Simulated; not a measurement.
Input:

Input:
```yaml
crystal:
  periodic: [false, false, false]
  atoms:
    - {symbol: S, position_ang: [-1.25753170, -0.39590933, -0.07971616]}
    - {symbol: S, position_ang: [0.73035807, -0.20710780, 0.18359427]}
    - {symbol: O, position_ang: [1.23376538, 1.09580058, -0.14400845]}
    - {symbol: H, position_ang: [-1.43534504, 0.88186946, -0.50998220]}
basis:
  gaussian:
    orbitals: def2-TZVP
hamiltonian:
  xc: {name: PBE0}
total_charge: 1
```

Problem. Predict the final energy.

Solution. -871.55652 Eh (PBE0/def2-TZVP). The basis has 111 functions.
